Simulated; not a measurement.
Reactions of H$_{4}$InN, SMILES `[NH2][InH2]`.

Computed with an electronic-structure code on PBE0-D4/def2-TZVP structures; ΔE is electronic, products minus reactants. CCSD(T)/CBS is the MP2 limit (def2-TZVPP, def2-QZVPP) plus CCSD(T) − MP2 in def2-TZVPP, frozen cores. This one scheme is used for every species, atoms too. Open shells (•) are unrestricted, without spin–orbit coupling. Spin–orbit coupling would lower the free atoms: a little for Cl. def2 core potentials past Kr. Bonds to Br, Ge, I, In, Se are less sure, by a few kJ/mol each and by 10 to 20 or more in all where they break to atoms, as the def2 sets lack core-valence functions. Scalar relativity is left out up to krypton. Each species was taken in one conformer, which may not be the lowest.

Question: Order these by ΔE at CCSD(T)/CBS, lowest first. (Estimate.)
A. `[NH2][InH2]` + Cl• → `[NH2][InH]`• + HCl
B. `[NH2][InH2]` + `[OH][Al]([OH])[SiH3]` → `[NH2][InH][OH]` + `[OH][AlH][SiH3]`
C. `[NH2][InH2]` + H₂Se → `[SeH][InH2]` + NH₃
D. `[NH2][InH2]` + `C[C](=O)[GeH2][F]` → `C[C](=O)[InH2]` + `[NH2][GeH2][F]`
E. `[NH2][InH2]` + HI → `[InH2][I]` + NH₃
F. `[NH2][InH2]` + `O[SiH2][SiH2]Br` → `[NH2][InH][Br]` + `O[SiH2][SiH3]`
G. `[NH2][InH2]` + `[SiH]N([SiH3])[SiH3]` → `[SiH3][N]([SiH3])[InH2]` + `N[SiH]`
H. `[NH2][InH2]` + `NCC1CO1` → `N[CH2][InH][NH2]` + `C1CO1`

Answer: E (-1.44 eV), A (-1.31 eV), C (-1.06 eV), F (-0.53 eV), G (-0.30 eV), D (+0.05 eV), H (+0.19 eV), B (+1.12 eV).

Largest T1 diagnostic: 0.019, for `[NH2][InH]`•.

Wall times of runs on species here (2 to 12 atoms): PBE0-D4/def2-TZVPP single point (23 runs), 0.2 to 8.5 s each on 2 to 4 threads; PBE0-D4/def2-TZVP vibrational analysis (21 runs), 1.5 s to 5.1 min each on 2 to 4 threads, plus one NVIDIA H100 GPU for one of the runs. They ran on various AMD EPYC and Arm Neoverse processors (where recorded). Some hosts and some GPUs were shared, and the program was a development build.
